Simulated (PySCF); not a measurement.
Isomers of C2H12GeOSi2.

All values: B3LYP/def2-SVPD (PySCF) at PBE0-D3(BJ)/def2-SVP geometries, gas phase, one conformer each. Core orbitals are frozen in the response; Δα² is half the sum of the squared differences of the principal polarisabilities. The calculation is non-relativistic, for germanium too.

(1) Rank by polarisability anisotropy Δα, lowest first.
A. `[CH3:1][C@@H:2]([SiH3:3])[SiH2:4][O:5][GeH3:6]` with C1–C2–Si4–O5 -59°, C2–Si4–O5–Ge6 -86°
B. `[CH3:1][CH2:2][O:3][GeH2:4][SiH2:5][SiH3:6]` with C1–C2–O3–Ge4 -179°, C2–O3–Ge4–Si5 -179°, O3–Ge4–Si5–Si6 -4°
C. `[CH3:1][CH2:2][O:3][Si@H:4]([SiH3:5])[GeH3:6]` with C1–C2–O3–Si4 -174°, C2–O3–Si4–Si5 -58°
D. `[CH3:1][O:2][Si@@H:3]([GeH3:4])[CH2:5][SiH3:6]` with C1–O2–Si3–Ge4 172°, O2–Si3–C5–Si6 -45°
E. `[CH3:1][Si@@H:2]([GeH3:3])[CH2:4][SiH2:5][OH:6]` with C1–Si2–C4–Si5 -49°, Si2–C4–Si5–O6 69°, C4–Si5–O6–H -68°
F. `[CH3:1][O:2][Si@@H:3]([SiH3:4])[GeH2:5][CH3:6]` with C1–O2–Si3–Si4 59°, O2–Si3–Ge5–C6 -51°

(2) Rank by HOMO–LUMO gap, lowest first.
A. `[CH3:1][CH2:2][O:3][SiH2:4][SiH2:5][GeH3:6]` with C1–C2–O3–Si4 -178°, C2–O3–Si4–Si5 -178°, O3–Si4–Si5–Ge6 -4°
B. `[CH3:1][C@@H:2]([SiH3:3])[SiH2:4][O:5][GeH3:6]` with C1–C2–Si4–O5 -59°, C2–Si4–O5–Ge6 -86°
C. `[CH3:1][CH2:2][O:3][Si@H:4]([SiH3:5])[GeH3:6]` with C1–C2–O3–Si4 -174°, C2–O3–Si4–Si5 -58°
D. `[CH3:1][O:2][Si@@H:3]([GeH3:4])[CH2:5][SiH3:6]` with C1–O2–Si3–Ge4 172°, O2–Si3–C5–Si6 -45°

(3) Rank by dipole moment, highest first.
A. `[CH3:1][CH2:2][O:3][GeH2:4][SiH2:5][SiH3:6]` with C1–C2–O3–Ge4 -179°, C2–O3–Ge4–Si5 -179°, O3–Ge4–Si5–Si6 -4°
B. `[CH3:1][O:2][Si@@H:3]([GeH3:4])[CH2:5][SiH3:6]` with C1–O2–Si3–Ge4 172°, O2–Si3–C5–Si6 -45°
C. `[CH3:1][C@@H:2]([SiH3:3])[SiH2:4][O:5][GeH3:6]` with C1–C2–Si4–O5 -59°, C2–Si4–O5–Ge6 -86°
D. `[CH3:1][CH2:2][O:3][SiH2:4][SiH2:5][GeH3:6]` with C1–C2–O3–Si4 -178°, C2–O3–Si4–Si5 -178°, O3–Si4–Si5–Ge6 -4°

## Answers

(1) A (2.12 Å³), E (3.28 Å³), D (3.52 Å³), F (3.90 Å³), C (4.72 Å³), B (5.26 Å³).

(2) C (6.66 eV), A (6.81 eV), B (7.23 eV), D (7.46 eV).

(3) B (1.75 D), D (1.26 D), A (0.92 D), C (0.42 D).

All values together:

| SMILES | μ (D) | HOMO (eV) | LUMO (eV) | α (Å³) | Δα (Å³) | ΔSCF removal energy (eV) |
| --- | --- | --- | --- | --- | --- | --- |
| C[C@@H]([SiH3])[SiH2][O][GeH3] | 0.42 | -7.69 | -0.46 | 16.64 | 2.12 | 9.52 |
| CCO[SiH2][SiH2][GeH3] | 1.26 | -7.54 | -0.73 | 18.40 | 5.18 | 9.42 |
| CO[Si@@H]([GeH3])C[SiH3] | 1.75 | -7.64 | -0.18 | 17.50 | 3.52 | 9.50 |
| C[Si@@H]([GeH3])C[SiH2]O | 1.23 | -7.69 | -0.32 | 17.33 | 3.28 | 9.68 |
| CCO[Si@H]([SiH3])[GeH3] | 1.18 | -7.30 | -0.64 | 18.59 | 4.72 | 9.14 |
| CO[Si@@H]([SiH3])[GeH2][CH3] | 0.80 | -7.18 | -0.59 | 18.38 | 3.90 | 9.01 |
| CC[O][GeH2][SiH2][SiH3] | 0.92 | -7.46 | -0.70 | 18.49 | 5.26 | 9.36 |

Conformers: `[CH3:1][C@@H:2]([SiH3:3])[SiH2:4][O:5][GeH3:6]` with C1–C2–Si4–O5 -59°, C2–Si4–O5–Ge6 -86°; `[CH3:1][CH2:2][O:3][SiH2:4][SiH2:5][GeH3:6]` with C1–C2–O3–Si4 -178°, C2–O3–Si4–Si5 -178°, O3–Si4–Si5–Ge6 -4°; `[CH3:1][O:2][Si@@H:3]([GeH3:4])[CH2:5][SiH3:6]` with C1–O2–Si3–Ge4 172°, O2–Si3–C5–Si6 -45°; `[CH3:1][Si@@H:2]([GeH3:3])[CH2:4][SiH2:5][OH:6]` with C1–Si2–C4–Si5 -49°, Si2–C4–Si5–O6 69°, C4–Si5–O6–H -68°; `[CH3:1][CH2:2][O:3][Si@H:4]([SiH3:5])[GeH3:6]` with C1–C2–O3–Si4 -174°, C2–O3–Si4–Si5 -58°; `[CH3:1][O:2][Si@@H:3]([SiH3:4])[GeH2:5][CH3:6]` with C1–O2–Si3–Si4 59°, O2–Si3–Ge5–C6 -51°; `[CH3:1][CH2:2][O:3][GeH2:4][SiH2:5][SiH3:6]` with C1–C2–O3–Ge4 -179°, C2–O3–Ge4–Si5 -179°, O3–Ge4–Si5–Si6 -4°.

Question: By how much does the ΔSCF value exceed −ε(HOMO) over the species that have both?

Answer: By 1.83 to 1.99 eV, 1.87 eV on average, over 7 species.

Run times: 7 timed runs behind this (TDDFT B3LYP/def2-SVPD; inputs of 18 atoms) took 4 to 11 min of wall time each (median 6.4 min), on one thread of various Arm Neoverse processors. The hosts were shared with other jobs, which can slow a run.
